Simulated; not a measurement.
Computed with an electronic-structure code on PBE0-D4/def2-TZVP structures; ΔE is electronic, products minus reactants. CBS: MP2 limit from def2 TZ/QZ plus the TZ coupled-cluster correction, frozen cores. Functionals use def2-TZVPP. One conformer a species, not always the lowest.

Consider the formal exchange of groups at the Al–C bond: `[CH3][AlH][Cl]` + `CC[SiH2]P` → `P[SiH2][AlH][Cl]` + propane.

| level | ΔE (kJ/mol) | difference from CCSD(T)/CBS |
| --- | --- | --- |
| revPBE-D4 | 18.3 | -10.3 |
| r2SCAN0-D4 | 28.0 | -0.6 |
| ωB97M-V | 37.5 | 8.9 |
| B2PLYP | 29.1 | 0.5 |
| MP2/def2-SVP | 23.9 | -4.7 |
| MP2/def2-TZVPP | 35.8 | 7.2 |
| CCSD/def2-TZVPP | 26.9 | -1.7 |
| MP2/def2-QZVPP | 37.1 | 8.5 |
| SCS-MP2/def2-QZVPP | 33.2 | 4.6 |
| HF/CBS(def2) | 25.7 | -2.9 |
| CCSD(T)/CBS | 28.6 | 0 |

Largest T1 diagnostic among the species: 0.013.

At CCSD(T), def2-SVP lies −14.5 kJ/mol from the extrapolated value and def2-TZVPP −1.8 kJ/mol. From BLYP to BHLYP (50 % exact exchange), in def2-TZVPP and without D4, ΔE moves by +4.4 kJ/mol.

CCSD(T)/CBS has its own doubt, a few kJ/mol and more with outer-core shells, so smaller differences from it don't rank the levels.

Wall times of runs on species here (7 to 13 atoms): CCSD(T)/def2-SVP single point (4 runs), 1.1 to 3.8 s each; PBE0-D4/def2-TZVP vibrational analysis (4 runs), 58 s to 2.8 min each. They ran on 2 to 4 threads of AMD EPYC 9B45 (where recorded). Some hosts were shared, and the program was a development build.
